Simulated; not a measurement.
Born–Oppenheimer molecular dynamics of C2H8ClGa (12 atoms, charge 0, multiplicity 1). It starts at the highest image of a converged band, a first-order saddle point between two minima.

Theory: RKS PBE0-D4/def2-SVP.

- ensemble: NVE (velocity Verlet)
- time step: 0.5 fs
- steps asked: 200
- starting velocities drawn for: 100 K
- seed: 10072

Frames 5 fs apart, positions in Å, forces in eV/Å.

Velocities at 10 fs (Å/ps):

```
Ga -0.01 0.13 0.21
H 6.05 6.05 -3.44
C 0.03 -1.27 -0.80
H -0.59 -4.53 -10.58
H 5.63 5.08 4.30
H -0.69 -20.75 -7.03
C 0.82 -0.89 -0.49
H -5.75 -12.61 -6.54
H -3.64 2.91 -4.70
H -3.28 -12.21 -4.63
Cl -0.30 1.48 1.20
H 3.67 0.60 -9.02
```

```xyz
12
Properties=species:S:1:pos:R:3:forces:R:3 time_fs=10 energy_less_start_eV=0.050 T=61
Ga 0.014 0.147 -0.157 0.14 0.45 -0.12
H 0.078 0.029 1.566 -0.04 -0.08 -0.17
C 1.820 -0.057 -0.943 -0.44 0.06 0.35
H 1.892 -1.112 -1.238 0.24 -0.13 -0.08
H 1.943 0.569 -1.840 -0.02 0.00 0.06
H 2.600 0.183 -0.202 -0.07 -0.06 -0.16
C -1.800 -0.029 -0.932 0.66 0.19 0.52
H -2.142 -1.036 -0.691 -0.26 -0.34 -0.13
H -2.470 0.689 -0.447 -0.11 0.11 -0.01
H -1.778 0.139 -2.014 -0.05 -0.06 -0.10
Cl 0.052 2.542 0.963 0.04 -0.18 0.00
H 0.104 1.165 1.561 -0.10 0.05 -0.16
12
Properties=species:S:1:pos:R:3:forces:R:3 time_fs=15 energy_less_start_eV=0.046 T=65
Ga 0.014 0.148 -0.156 0.19 0.19 -0.35
H 0.102 0.043 1.532 -0.08 -0.21 -0.03
C 1.814 -0.067 -0.947 -0.28 -0.48 0.00
H 1.907 -1.117 -1.295 -0.04 0.24 -0.03
H 1.968 0.594 -1.813 -0.04 0.02 0.02
H 2.619 0.088 -0.221 0.03 0.17 0.13
C -1.793 -0.036 -0.930 -0.09 -0.54 0.06
H -2.176 -1.070 -0.740 0.13 0.54 0.08
H -2.488 0.697 -0.480 0.10 -0.18 -0.09
H -1.795 0.079 -2.030 0.12 0.17 0.22
Cl 0.051 2.549 0.969 0.03 0.01 -0.12
H 0.112 1.175 1.507 -0.07 0.08 0.12
12
Properties=species:S:1:pos:R:3:forces:R:3 time_fs=20 energy_less_start_eV=0.058 T=55
Ga 0.015 0.150 -0.157 0.13 -0.20 -0.42
H 0.108 0.011 1.493 -0.09 -0.10 0.15
C 1.804 -0.083 -0.950 0.28 0.15 0.11
H 1.917 -1.092 -1.365 -0.15 -0.21 -0.11
H 1.982 0.622 -1.779 -0.07 0.01 0.06
H 2.630 0.030 -0.221 -0.32 0.13 -0.05
C -1.785 -0.050 -0.926 0.22 0.27 -0.22
H -2.201 -1.039 -0.765 -0.11 -0.58 0.40
H -2.493 0.680 -0.525 -0.08 0.17 0.17
H -1.784 0.056 -2.017 0.20 0.24 -0.20
Cl 0.050 2.556 0.974 0.02 0.04 -0.13
H 0.104 1.204 1.478 -0.03 0.08 0.25
12
Properties=species:S:1:pos:R:3:forces:R:3 time_fs=25 energy_less_start_eV=0.043 T=67
Ga 0.016 0.151 -0.159 0.07 -0.50 -0.07
H 0.092 -0.043 1.485 -0.08 0.09 0.08
C 1.796 -0.099 -0.953 -0.13 -0.03 -0.53
H 1.892 -1.089 -1.449 -0.12 0.22 0.23
H 1.982 0.654 -1.734 -0.04 0.04 -0.04
H 2.593 0.001 -0.215 0.16 -0.03 0.27
C -1.776 -0.062 -0.927 -0.55 -0.14 -0.18
H -2.224 -1.071 -0.718 0.45 0.55 -0.11
H -2.499 0.683 -0.540 0.25 -0.11 0.02
H -1.732 0.079 -2.025 -0.02 -0.13 0.21
Cl 0.049 2.563 0.978 0.03 0.00 -0.05
H 0.087 1.252 1.505 -0.02 0.05 0.16
12
Properties=species:S:1:pos:R:3:forces:R:3 time_fs=30 energy_less_start_eV=0.053 T=59
Ga 0.018 0.151 -0.161 -0.05 -0.63 0.37
H 0.058 -0.080 1.494 -0.04 0.16 -0.10
C 1.788 -0.113 -0.962 0.14 0.82 0.28
H 1.843 -1.064 -1.495 0.07 -0.29 -0.01
H 1.974 0.691 -1.695 0.06 -0.08 -0.01
H 2.567 -0.037 -0.174 -0.21 -0.21 -0.35
C -1.774 -0.074 -0.930 0.54 0.93 0.00
H -2.174 -1.045 -0.679 -0.18 -0.71 -0.02
H -2.466 0.677 -0.542 -0.13 0.19 0.12
H -1.685 0.079 -2.010 -0.21 -0.22 -0.27
Cl 0.048 2.570 0.982 0.03 0.02 0.02
H 0.065 1.312 1.567 -0.02 0.01 -0.03
12
Properties=species:S:1:pos:R:3:forces:R:3 time_fs=35 energy_less_start_eV=0.049 T=63
Ga 0.019 0.148 -0.161 -0.08 -0.63 0.48
H 0.015 -0.081 1.483 0.02 0.07 -0.08
C 1.780 -0.114 -0.970 -0.41 0.04 -0.30
H 1.805 -1.073 -1.527 0.04 0.29 0.15
H 1.980 0.716 -1.662 0.17 -0.05 -0.12
H 2.525 -0.116 -0.179 0.41 -0.06 0.17
C -1.765 -0.072 -0.934 -0.01 -0.16 -0.01
H -2.133 -1.097 -0.662 0.14 0.67 -0.22
H -2.447 0.695 -0.525 -0.01 -0.24 -0.15
H -1.687 0.029 -2.032 -0.28 -0.08 0.16
Cl 0.048 2.578 0.986 0.02 0.19 0.04
H 0.038 1.375 1.625 -0.01 -0.04 -0.12
12
Properties=species:S:1:pos:R:3:forces:R:3 time_fs=40 energy_less_start_eV=0.043 T=67
Ga 0.020 0.144 -0.161 -0.09 -0.46 0.30
H -0.025 -0.068 1.456 0.04 -0.08 0.10
C 1.768 -0.111 -0.980 0.51 0.28 0.56
H 1.775 -1.048 -1.543 -0.05 -0.19 -0.27
H 2.022 0.724 -1.652 0.09 -0.12 0.01
H 2.540 -0.205 -0.182 -0.25 0.18 -0.42
C -1.753 -0.070 -0.939 0.34 0.42 -0.43
H -2.083 -1.068 -0.675 -0.34 -0.54 0.34
H -2.443 0.675 -0.532 -0.24 0.02 0.00
H -1.747 -0.034 -2.036 -0.04 0.22 -0.09
Cl 0.047 2.587 0.990 0.02 0.42 -0.03
H 0.009 1.426 1.658 -0.01 -0.13 -0.07
12
Properties=species:S:1:pos:R:3:forces:R:3 time_fs=45 energy_less_start_eV=0.044 T=66
Ga 0.021 0.138 -0.159 -0.04 -0.24 0.21
H -0.054 -0.072 1.450 0.06 -0.12 0.10
C 1.762 -0.106 -0.984 0.10 -0.39 -0.60
H 1.736 -1.033 -1.599 -0.08 0.31 0.12
H 2.084 0.711 -1.646 -0.09 0.08 -0.02
H 2.537 -0.264 -0.240 0.36 0.03 0.40
C -1.739 -0.064 -0.950 -0.80 -0.61 -0.09
H -2.084 -1.087 -0.637 0.15 0.55 -0.08
H -2.480 0.648 -0.545 0.13 -0.06 -0.01
H -1.818 -0.054 -2.049 0.20 0.15 0.04
Cl 0.047 2.598 0.994 0.01 0.35 0.02
H -0.022 1.451 1.673 0.01 -0.05 -0.10
12
Properties=species:S:1:pos:R:3:forces:R:3 time_fs=50 energy_less_start_eV=0.055 T=58
Ga 0.021 0.130 -0.156 -0.04 -0.09 0.25
H -0.070 -0.103 1.462 0.06 -0.03 -0.10
C 1.763 -0.105 -0.994 0.82 0.06 0.25
H 1.679 -0.980 -1.648 0.02 -0.29 -0.12
H 2.124 0.711 -1.640 -0.23 0.12 0.08
H 2.572 -0.306 -0.253 -0.43 0.05 -0.29
C -1.738 -0.066 -0.965 -0.51 0.27 -0.09
H -2.070 -1.042 -0.603 -0.11 -0.51 -0.05
H -2.496 0.618 -0.557 0.14 0.24 0.09
H -1.845 -0.040 -2.059 0.26 -0.04 0.00
Cl 0.046 2.612 0.999 0.00 0.23 0.04
H -0.051 1.463 1.666 0.03 0.00 -0.07
12
Properties=species:S:1:pos:R:3:forces:R:3 time_fs=55 energy_less_start_eV=0.036 T=73
Ga 0.022 0.123 -0.153 0.00 -0.18 0.05
H -0.072 -0.141 1.454 0.05 0.06 -0.07
C 1.774 -0.106 -1.004 -0.47 -0.13 -0.66
H 1.632 -0.960 -1.703 0.21 0.18 0.23
H 2.114 0.741 -1.619 -0.12 0.10 0.05
H 2.554 -0.346 -0.291 0.38 -0.18 0.35
C -1.747 -0.066 -0.979 -0.25 -0.26 0.52
H -2.068 -1.063 -0.596 0.02 0.21 -0.39
H -2.480 0.635 -0.552 0.08 0.12 -0.04
H -1.816 -0.033 -2.072 0.09 -0.07 -0.07
Cl 0.046 2.627 1.003 -0.02 0.19 0.00
H -0.073 1.472 1.645 0.04 -0.03 0.03
12
Properties=species:S:1:pos:R:3:forces:R:3 time_fs=60 energy_less_start_eV=0.026 T=80
Ga 0.022 0.115 -0.149 0.02 -0.36 -0.24
H -0.064 -0.165 1.435 0.02 0.12 0.16
C 1.782 -0.108 -1.021 -0.04 0.07 0.58
H 1.627 -0.926 -1.731 0.13 -0.20 -0.27
H 2.078 0.790 -1.585 0.09 -0.07 0.05
H 2.573 -0.407 -0.295 -0.33 0.26 -0.39
C -1.760 -0.069 -0.986 0.41 0.20 0.00
H -2.075 -1.071 -0.659 -0.24 -0.06 -0.01
H -2.448 0.679 -0.556 -0.05 -0.14 -0.17
H -1.766 -0.038 -2.090 -0.05 0.11 0.23
Cl 0.046 2.644 1.008 -0.04 0.03 0.02
H -0.087 1.477 1.630 0.06 0.05 0.03
12
Properties=species:S:1:pos:R:3:forces:R:3 time_fs=65 energy_less_start_eV=0.018 T=86
Ga 0.023 0.105 -0.146 -0.03 -0.59 -0.18
H -0.049 -0.161 1.447 0.03 0.16 0.08
C 1.785 -0.110 -1.033 -0.88 -0.05 -0.41
H 1.657 -0.909 -1.795 0.08 0.31 0.10
H 2.061 0.827 -1.540 0.15 -0.09 -0.03
H 2.561 -0.426 -0.346 0.41 0.01 0.37
C -1.766 -0.069 -0.990 0.65 -0.14 0.15
H -2.130 -1.080 -0.732 -0.12 0.18 0.14
H -2.433 0.701 -0.592 -0.28 -0.02 0.01
H -1.723 -0.018 -2.080 -0.04 0.18 -0.27
Cl 0.045 2.661 1.012 -0.04 0.03 -0.03
H -0.087 1.491 1.623 0.06 0.01 0.07
```

Of the whole run (100 fs, mean temperature of the second half 97 K): The conserved energy stayed within 0.04 meV per atom of its start (net change 0.022 meV per atom), so the integration is sound. A run of 0.1 ps of so small a system gives no equilibrium averages. The orbitals stay closed-shell, which can raise the energy where a bond breaks towards radicals; this wasn't checked here.

The run took 6.1 min on 4 threads of Arm Neoverse V1, on a shared host, peak memory 0.3 GiB.
